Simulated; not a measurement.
Species: Es0.5+. Configuration: [Rn] 5f11.5 7s1 (fractional occupations, a model configuration).

All-electron calculation, Dirac Kohn-Sham, PBEsol, spin-unpolarised, spherical densities, point nucleus; open shells are shared between the two j in proportion to 2j + 1. Program: a radial shooting solver on a logarithmic mesh with Libxc functionals.

Energy parts (hartree):
part                       energy
total                 -33998.9377
kinetic                43752.3023
electron-nucleus      -89750.9493
Hartree                12542.3434
exchange-correlation    -542.6341

Orbitals (lengths in bohr, moments of r in powers of bohr; r(90%) holds 90 % of the orbital's charge):
1s1/2: occ. 2; eigenvalue (hartree) -5105.552; r(90%) 0.0227
2s1/2: occ. 2; eigenvalue (hartree) -981.0392; r(90%) 0.0800
2p1/2: occ. 2; eigenvalue (hartree) -947.6624; r(90%) 0.0688
2p3/2: occ. 4; eigenvalue (hartree) -743.5236; r(90%) 0.0838
3s1/2: occ. 2; eigenvalue (hartree) -253.2358; r(90%) 0.194
3p1/2: occ. 2; eigenvalue (hartree) -238.1618; r(90%) 0.187
3p3/2: occ. 4; eigenvalue (hartree) -190.2171; r(90%) 0.214
3d3/2: occ. 4; eigenvalue (hartree) -167.2518; r(90%) 0.191
3d5/2: occ. 6; eigenvalue (hartree) -157.9832; r(90%) 0.198
4s1/2: occ. 2; eigenvalue (hartree) -67.14385; r(90%) 0.406
4p1/2: occ. 2; eigenvalue (hartree) -60.22979; r(90%) 0.407
4p3/2: occ. 4; eigenvalue (hartree) -47.27065; r(90%) 0.461
4d3/2: occ. 4; eigenvalue (hartree) -36.55696; r(90%) 0.463
4d5/2: occ. 6; eigenvalue (hartree) -34.24776; r(90%) 0.479
4f5/2: occ. 6; eigenvalue (hartree) -20.12530; r(90%) 0.473
4f7/2: occ. 8; eigenvalue (hartree) -19.48804; r(90%) 0.480
5s1/2: occ. 2; eigenvalue (hartree) -15.34894; r(90%) 0.815
5p1/2: occ. 2; eigenvalue (hartree) -12.52449; r(90%) 0.847
5p3/2: occ. 4; eigenvalue (hartree) -9.19310; r(90%) 0.963
5d3/2: occ. 4; eigenvalue (hartree) -5.11437; r(90%) 1.08
5d5/2: occ. 6; eigenvalue (hartree) -4.62213; r(90%) 1.12
6s1/2: occ. 2; eigenvalue (hartree) -2.16223; r(90%) 1.83
6p1/2: occ. 2; eigenvalue (hartree) -1.33891; r(90%) 2.09
6p3/2: occ. 4; eigenvalue (hartree) -0.84407; r(90%) 2.55
5f5/2: occ. 4.92857; eigenvalue (hartree) -0.22754; r(90%) 1.91
7s1/2: occ. 1; eigenvalue (hartree) -0.22181; r(90%) 5.61
5f7/2: occ. 6.57143; eigenvalue (hartree) -0.16398; r(90%) 2.04

The highest occupied level is 5f7/2 at -4.462 eV. Summed over all electrons, <r^2> = 74.12 bohr^2, which gives a Langevin (diamagnetic) susceptibility term of -58.7 x 10^-6 cm^3/mol.

Cost: the calculation behind this took 0.22 s of wall time on one thread (processor not recorded).
